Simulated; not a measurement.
Species: Nd I. Configuration: [Xe] 4f4 6s2. All-electron calculation, Dirac Kohn-Sham, BLYP, spin-unpolarised, spherical densities, finite nucleus; open shells fill j = l - 1/2 first; Fermi nuclear charge, rms radius 4.9123 fm. Program: a radial shooting solver on a logarithmic mesh with Libxc functionals.

Radial electron density D(r) = 4 pi r^2 rho(r):

r (bohr),D(r) (e/bohr)
0.001141,3.997
0.001328,5.137
0.001546,6.578
0.001814,8.494
0.002112,10.77
0.002478,13.74
0.002885,17.20
0.003359,21.36
0.003941,26.55
0.004588,32.29
0.005342,38.78
0.006268,46.29
0.007298,53.81
0.008496,61.35
0.00997,68.76
0.01161,74.67
0.01362,79.01
0.01586,80.87
0.01846,80.36
0.02166,77.70
0.02522,74.26
0.02936,71.55
0.03445,71.50
0.04011,75.45
0.04669,83.26
0.05479,93.53
0.06379,101.6
0.07485,104.1
0.08714,99.27
0.1014,89.48
0.119,79.90
0.1386,77.30
0.1613,82.22
0.1893,89.52
0.2204,89.37
0.2587,76.58
0.3011,56.94
0.3506,40.44
0.4114,34.42
0.4789,37.53
0.5575,40.83
0.6543,37.72
0.7617,29.22
0.8867,20.13
1.041,13.73
1.211,10.76
1.422,8.941
1.655,7.074
1.927,4.940
2.261,2.965
2.632,1.728
3.064,1.087
3.596,0.7869
4.186,0.6194
4.873,0.4561
5.719,0.2831
6.658,0.1497
7.813,0.06138
9.096,0.02089
10.59,0.005559
12.43,0.001027
14.47,0.0001505

D(r) has 4 maxima, at r = 0.0165, 0.0731, 0.205, 0.567 bohr, and minima at 0.0321, 0.134, 0.411 bohr, inside which lie 2.02, 11.15, 29.12 electrons.

Cost: the calculation behind this took 0.16 s on one thread of Arm Neoverse V2. The host was shared, so the time is rough.
